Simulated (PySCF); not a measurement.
C6H7, charge +1, singlet, at a GFN2-xTB geometry (a state made from the parent by changing its charge); PySCF with HF/3-21G.

Starting point, a job that works:

Here is a job for PySCF.
```python
from pyscf import gto, scf

mol = gto.Mole()
mol.atom = '''
    C    -0.789873   -1.141590    0.061111
    C     0.560465   -1.293670    0.225611
    C     1.400359   -0.175516    0.172869
    C     0.895398    1.111198   -0.045890
    C    -0.450240    1.297022   -0.214199
    C    -1.376177    0.172485   -0.169884
    H    -1.450613   -1.996343    0.099420
    H     0.986287   -2.271178    0.396334
    H     2.465457   -0.309012    0.304351
    H     1.574218    1.950253   -0.080250
    H    -0.854305    2.285233   -0.383953
    H    -2.169519    0.366911    0.573583
    H    -1.991117    0.154568   -1.087197
'''
mol.basis = '3-21g'
mol.charge = 1
mol.spin = 0
mol.verbose = 4
mol.build()

mf = scf.RHF(mol)
mf.kernel()
```

It converges to -229.72017 Eh.

Edit:
```diff
 mol.atom = '''
-    C    -0.789873   -1.141590    0.061111
-    C     0.560465   -1.293670    0.225611
-    C     1.400359   -0.175516    0.172869
-    C     0.895398    1.111198   -0.045890
-    C    -0.450240    1.297022   -0.214199
-    C    -1.376177    0.172485   -0.169884
-    H    -1.450613   -1.996343    0.099420
-    H     0.986287   -2.271178    0.396334
-    H     2.465457   -0.309012    0.304351
-    H     1.574218    1.950253   -0.080250
-    H    -0.854305    2.285233   -0.383953
-    H    -2.169519    0.366911    0.573583
-    H    -1.991117    0.154568   -1.087197
+C    -1.49264385   -2.15729337    0.11548396
+C     1.05912539   -2.44468288    0.42634213
+C     2.64629504   -0.33167713    0.32667471
+C     1.69205746    2.09985949   -0.08671944
+C    -0.85083074    2.45101607   -0.40477667
+C    -2.60059721    0.32594952   -0.32103350
+H    -2.74126132   -3.77254154    0.18787716
+H     1.86381152   -4.29190380    0.74896245
+H     4.65903833   -0.58394716    0.57513996
+H     2.97484079    3.68544448   -0.15164986
+H    -1.61440253    4.31846482   -0.72556673
+H    -4.09979751    0.69336089    1.08391393
+H    -3.76266574    0.29209206   -2.05450410
 '''
```

**Question.** What does the program do after this edit?

**Answer.** Coordinates in bohr were typed where the program reads ångström. The run ends without an error, but with the wrong result: -227.54929 Eh against -229.72017 Eh for the correct input (2.17 Eh). Signs: nuclear repulsion 112.26 Eh in place of 212.14 Eh.

Edit:
```diff
 mol.spin = 0
+mol.max_memory = 4
 mol.build()
```

**Question.** What does the program do after this edit?

**Answer.** max_memory was typed in GB, but PySCF reads MB. The program accepts it and gives the same energy as the correct input, -229.72017 Eh, but the run is slower: roughly 7 s against 1 s.

Edit:
```diff
 mol.atom = '''
-    C    -0.789873   -1.141590    0.061111
-    C     0.560465   -1.293670    0.225611
-    C     1.400359   -0.175516    0.172869
-    C     0.895398    1.111198   -0.045890
-    C    -0.450240    1.297022   -0.214199
-    C    -1.376177    0.172485   -0.169884
-    H    -1.450613   -1.996343    0.099420
-    H     0.986287   -2.271178    0.396334
-    H     2.465457   -0.309012    0.304351
-    H     1.574218    1.950253   -0.080250
-    H    -0.854305    2.285233   -0.383953
-    H    -2.169519    0.366911    0.573583
-    H    -1.991117    0.154568   -1.087197
+C    -0.78987311   -1.14159049    0.06111148
+C     0.56046502   -1.29367047    0.22561054
+C     1.40035903   -0.17551598    0.17286881
+C     0.89539825    1.11119779   -0.04588995
+C    -0.45024024    1.29702185   -0.21419859
+C    -1.37617678    0.17248506   -0.16988361
+H    -1.45061302   -1.99634301    0.09942031
+H     0,98628658   -2.27117768    0.39633386
+H     2.46545691   -0.30901153    0.30435096
+H     1.57421795    1.95025323   -0.08024965
+H    -0.85430503    2.28523317   -0.38395338
+H    -2.16951941    0.36691078    0.57358255
+H    -1.99111696    0.15456846   -1.08719675
 '''
```

**Question.** Predict the outcome of the edited job.

**Answer.** A coordinate of atom 8 has a decimal comma. The run doesn't converge: `SCF not converged.`.

Edit:
```diff
 '''
-mol.basis = '3-21g'
+mol.basis = '3-12g'
 mol.charge = 1
```

**Question.** What happens when this is run?

**Answer.** The basis name is misspelt as 3-12g. The program stops before any SCF cycle: `pyscf.lib.exceptions.BasisNotFoundError: 3-12g`.
